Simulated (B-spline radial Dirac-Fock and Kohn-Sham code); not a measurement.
Level of theory: the independent-particle Dirac-Slater model, thresholds from Dirac-Fock; a radial finite-basis atomic code. Kinetic energies are from the vacuum level. Open shells are spread statistically over j, without multiplet splitting. Without correlation, outer binding energies are uncertain by a few eV, most for open f shells.

Question: A free atom or ion in its tabulated ground configuration is ionised with 542 eV photons and gives these photoelectron lines. Identify it and assign the lines.

```csv
kinetic energy (eV),relative cross section
8.53,14.4
99.15,17.4
215.4,54.3
348.8,31.9
366.1,58.7
453.3,3.9
483.5,2.6
503.0,9.5
516.2,74.4
518.7,100.0
528.9,0.44
```

Answer: Lr⁺, [Rn] 5f14 7s2. Binding energies are hν less the kinetic energy: 5s 533.5 eV, 5p1/2 442.9 eV, 5p3/2 326.6 eV, 5d3/2 193.2 eV, 5d5/2 175.9 eV, 6s 88.72 eV, 6p1/2 58.51 eV, 6p3/2 39.01 eV, 5f5/2 25.84 eV, 5f7/2 23.28 eV, 7s 13.09 eV.

Question: A free atom or ion in its tabulated ground configuration is ionised with 5060 eV photons and gives these photoelectron lines. Identify it and assign the lines.

| kinetic energy (eV) | relative cross section |
| --- | --- |
| 4601.9 | 100.0 |
| 5004.3 | 6.6 |
| 5012.8 | 0.020 |
| 5012.8 | 0.039 |

Answer: N²⁺, [He] 2s2 2p1. Binding energies are hν less the kinetic energy: 1s 458.1 eV, 2s 55.73 eV, 2p1/2 47.18 eV, 2p3/2 47.15 eV.

Values without a named source are computed, but for edge energies of neutral atoms, which are taken from tables.

One of the runs behind this took 10 s on one thread of Intel Xeon Platinum 8259CL (Skylake/Cascade Lake). The host was shared with other jobs, which can slow a run.
